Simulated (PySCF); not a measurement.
Ranking problems on computed properties.

Species are written as SMILES; each is one conformer at its optimised geometry, gas phase, non-relativistic unless stated. Electronic properties by PySCF.

Dipoles, sizes and rotational constants follow the conformer. The torsions of the flexible species, by atom-mapped SMILES:
- `[CH3:1][C@H:2]([CH2:3][SiH3:4])[CH2:5][O:6][SiH2:7][Cl:8]`: C1–C2–C3–Si4 180°, C1–C2–C5–O6 -170°, C2–C5–O6–Si7 160°, C5–O6–Si7–Cl8 -177°
- `[CH2:1]=[CH:2]/[C:3]([CH3:4])=[C:5](/[Cl:6])[C:7](=[CH2:8])[CH2:9][CH3:10]`: C1–C2–C3–C4 6°, C3–C5–C7–C8 -107°, C5–C7–C9–C10 74°
- `[CH3:1][CH:2]([CH3:3])[SiH2:4][O:5][CH2:6][SiH2:7][Cl:8]`: C1–C2–Si4–O5 62°, C2–Si4–O5–C6 180°, Si4–O5–C6–Si7 180°, O5–C6–Si7–Cl8 180°
- `[F:1][C:2]([F:3])([F:4])[CH2:5][CH2:6][CH2:7][NH:8][SiH3:9]`: F1–C2–C5–C6 -60°, C2–C5–C6–C7 171°, C5–C6–C7–N8 -61°, C6–C7–N8–Si9 143°
- `[CH3:1][O:2][C@H:3]1[O:4][C:5](=[O:6])[c:7]2[cH:8][cH:9][cH:10][cH:11][c:12]21`: C1–O2–C3–O4 66°
- `[F:1][P:2]([F:3])[P:4]([F:5])[F:6]`: F1–P2–P4–F5 180°
- `[CH3:1][O:2][Si@H:3]([CH2:4][Cl:5])[CH2:6][CH2:7][SiH3:8]`: C1–O2–Si3–C4 177°, O2–Si3–C4–Cl5 -81°, O2–Si3–C6–C7 169°, Si3–C6–C7–Si8 -179°
- `[CH2:1][Si@@:2]([SiH3:3])([C:4]#[N:5])[CH2:6][CH3:7]`: C1–Si2–C6–C7 64°
- `[CH2:1]=[CH:2]/[CH:3]=[CH:4]\[N:5]([SiH2:6])[SiH3:7]`: C1–C2–C3–C4 -173°, C3–C4–N5–Si6 -149°

Question: Rank by HOMO–LUMO gap, lowest first (PBE0/pcSseg-1 at GFN2-xTB geometries).
A. `C=C/C(C)=C(/Cl)C(=C)CC`
B. `Cc1[nH]ncc1Cl`
C. `CC(=O)F`
D. `FC(F)(F)CCCN[SiH3]`
E. `CO[C@H]1OC(=O)C2=CC=CC=C21`
F. `FP(F)P(F)F`
G. `C([SiH2]Cl)O[SiH2]C(C)C`
H. `C[C@H](C[SiH3])CO[SiH2]Cl`

Answer: A (5.43 eV), F (5.64 eV), E (6.32 eV), B (7.17 eV), D (7.48 eV), G (8.20 eV), H (8.54 eV), C (8.66 eV).

Question: Rank by dipole moment, lowest first (PBE0/pcSseg-1 at GFN2-xTB geometries).
A. `CC(C)[SiH2]OC[SiH2]Cl`
B. `FP(F)P(F)F`
C. `Cc1[nH]ncc1Cl`
D. `c12[C@@H](OC)OC(=O)c1cccc2`
E. `CO[Si@H](CCl)CC[SiH3]`

Answer: B (0.00 D), A (1.37 D), E (2.47 D), C (3.00 D), D (4.38 D).

Q: Give the two extremes of that set in atomic units.

A: `FP(F)P(F)F`: 0.00 au; `CO[C@H]1OC(=O)c2ccccc21`: 1.73 au.

Question: Rank by HOMO energy, lowest first (PBE0/pcSseg-1 at GFN2-xTB geometries).
A. `[Si@@H](CC[SiH3])(OC)CCl`
B. `Cc1[nH]ncc1Cl`
C. `CC(=O)F`
D. `C=C/C(C)=C(/Cl)C(=C)CC`
E. `C[C@H](C[SiH3])CO[SiH2]Cl`

Answer: C (-9.04 eV), E (-8.29 eV), A (-7.64 eV), B (-6.83 eV), D (-6.49 eV).

Q: By how much do the two ends of that ranking differ?

A: By 2.55 eV, between `C=C/C(C)=C(/Cl)C(=C)CC` and `CC(=O)F`.

Question: Rank by smallest rotational constant, lowest first (GFN2-xTB).
A. `C=C/C=C\N([SiH2])[SiH3]` [radical]
B. `CC[Si@](C#N)([CH2])[SiH3]` [radical]
C. `CO[Si@H](CCl)CC[SiH3]`
D. `FP(F)P(F)F`
E. `Cc1[nH]ncc1Cl`
F. `CC(=O)F`
G. `CC(C)[SiH2]OC[SiH2]Cl`

Answer: G (0.383 GHz), C (0.484 GHz), A (0.811 GHz), B (1.041 GHz), E (1.295 GHz), D (1.384 GHz), F (5.353 GHz).

Timing: 11 timed runs behind this (inputs of 6 to 23 atoms) needed 4.4 s to 3.6 min of wall time each (median 69 s), on one thread of Arm Neoverse N1 or Intel Xeon at 2.5 GHz (where recorded). Some hosts were shared with other jobs, which can slow a run.
